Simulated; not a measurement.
Ideal-gas functions of C2H3FOSi, SMILES `C#CO[SiH2]F` at 298.15 K and 1 bar, from a frequency run at PBE0-D4/def2-TZVP.

Molar mass 90.13 g/mol, point group Cs (symmetry number 1), electronic degeneracy 1, moments of inertia 23.215, 255.343, 272.381 u Å². Harmonic wavenumbers (cm⁻¹, unscaled): 43, 96, 283, 454, 474, 578, 621, 699, 704, 760, 890, 949, 982, 1193, 2277, 2295, 2304, 3500.

Use S(trans) = R[1.5 ln M + 2.5 ln T − 1.1517]; rotational temperatures θ = 24.2544 K / I; S(rot) = R[ln(√π/σ · √(T³/θAθBθC)) + 1.5]; for each mode x = 1.438777 ν̃/T, S = R[x/(eˣ − 1) − ln(1 − e⁻ˣ)] and H = RT x/(eˣ − 1); 1 cm⁻¹ = 0.0119627 kJ/mol; R = 8.31446 J/(mol·K).

By hand: the entropy, in J/(mol·K).

Translation 165.0. Rotation: θ = 1.0448, 0.095, 0.089 K, giving 107.9. Vibration, mode by mode: 21.40, 14.79, 6.34, 3.28, 3.04, 2.05, 1.74, 1.29, 1.26, 1.01, 0.61, 0.48, 0.42, 0.18, 0.00, 0.00, 0.00, 0.00, in all 57.9. Electronic 0.0. Sum 330.8 J/(mol·K).

By hand: H − E and G − E in kJ/mol, counted from the electronic energy.

Zero-point energy ½ × 19102 × 0.0119627 = 114.3; thermal vibration 8.7; translation, rotation and pV give 4 RT = 9.9. H − E = 132.9 kJ/mol, and G − E = 132.9 − 298.15 × 330.8/1000 = 34.3 kJ/mol.

Vibration gives 18 % of the entropy, 36.2 J/(mol·K) of it from the modes under 150 cm⁻¹: soft modes count most, and the harmonic formula is weakest for them. The sum counts one conformer and one mirror image; others add a mixing term.

Wall times of runs on this molecule (8 atoms): PBE0-D4/def2-TZVP relaxation, 2.6 min; PBE0-D4/def2-TZVP vibrational analysis, 4.3 min. They ran on 2 threads of Intel Xeon at 2.5 GHz. The hosts were shared, so the times are rough. The program was a development build.
